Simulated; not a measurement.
One start relaxed at several levels (unnamed code in def2-TZVP; correlated levels with the program's default frozen cores; PBE unrestricted, r2SCAN unrestricted, B3LYP (VWN5) unrestricted, PBE0 unrestricted, CCSD(T) unrestricted): KCl, multiplicity 1.

```xyz
2

K     -0.8026    -0.6816    -0.7396
Cl     0.8026     0.6816     0.7396
```
Charge 0, spin multiplicity 1.

CCSD(T) started from a stationary point reached with PBE0/def2-TZVP. Bonds are judged by distance (1.2 times the sum of covalent radii, 1.32 for bridging hydrogen, 1.5 where pieces are held stiffly; atoms across a flat four-ring of two O, N, S or halogen bridges, and doubly bridged s-block atoms, are not joined).

```tsv
level	first stationary point	lowering from it (kcal/mol)	final structure	point group	Cl–K bonds (Å)	lowest mode (cm⁻¹)	rough cost (core-s, shared machine)
PBE	minimum	0.0	same bonds	C∞v	2.689	271	10
r2SCAN	minimum	0.0	same bonds	C∞v	2.695	275	30
B3LYP (VWN5)	minimum	0.0	same bonds	C∞v	2.703	272	20
PBE0	minimum	0.0	same bonds	C∞v	2.684	276	20
CCSD(T)	minimum	0.0	same bonds	C∞v	2.713	276	200 (from a pre-relaxed start)
```

No other multiplicity that converged ends lower.
PBE, r2SCAN, B3LYP (VWN5), PBE0: At the end point <S²> = 0.00.
CCSD(T): At the end point <S²> of the reference = 0.00.
CCSD(T): Frozen core orbitals: 10, fewer than the noble-gas cores hold.
